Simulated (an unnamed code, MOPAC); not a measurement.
System: PbCl2, charge 0, multiplicity 1. SMILES: [Cl][Pb][Cl]
Coordinates optimised at B3LYP-D3(BJ)/def2-TZVP (unnamed code):
```
Pb
Cl 1 2.4827
Cl 1 2.4827 2 99.63
```
Charge 0, spin multiplicity 1.

Wanted: vertical ionisation energy to the doublet, in eV. Conventions: spin-orbit terms left out; each state is the SCF solution reached for its charge and spin; LANL2DZ with its own core potentials from Na on; def2 sets with scalar-relativistic core potentials past Kr; PM7 with its own dispersion and hydrogen-bond terms; UHF or UKS for open shells; dispersion terms only where a functional's name holds one; 6-31G* and kin with 6d, 5d where marked. First-principles rows: single points at B3LYP-D3(BJ) geometries (unnamed code). Semi-empirical rows: differences of heats of formation at the shared geometry for vertical values.

| species | coefficient | E at B3LYP/6-31G* with LANL2DZ past Ar (unnamed code), Eh | E at wB97X-V/def2-TZVPD (unnamed code), Eh | heat of formation at PM7 (MOPAC), kcal/mol |
|---|---|---|---|---|
| charge 1, doublet | +1 | -923.59267 | -1112.86481 | 216.22 |
| charge 0, singlet | -1 | -923.97228 | -1113.25034 | -23.41 |

 1 Eh = 27.2114 eV and 1 eV = 23.0605 kcal/mol.

### Question
Compute it at each level from the table.

### Answer

- B3LYP/6-31G* with LANL2DZ past Ar: the sum of coefficient times E is 0.37961 Eh, or 10.330 eV. Result: 10.33 eV.
- wB97X-V/def2-TZVPD: the sum of coefficient times E is 0.38553 Eh, or 10.491 eV. Result: 10.49 eV.
- PM7: the sum of coefficient times heat of formation is 239.63 kcal/mol, or 10.39 eV.
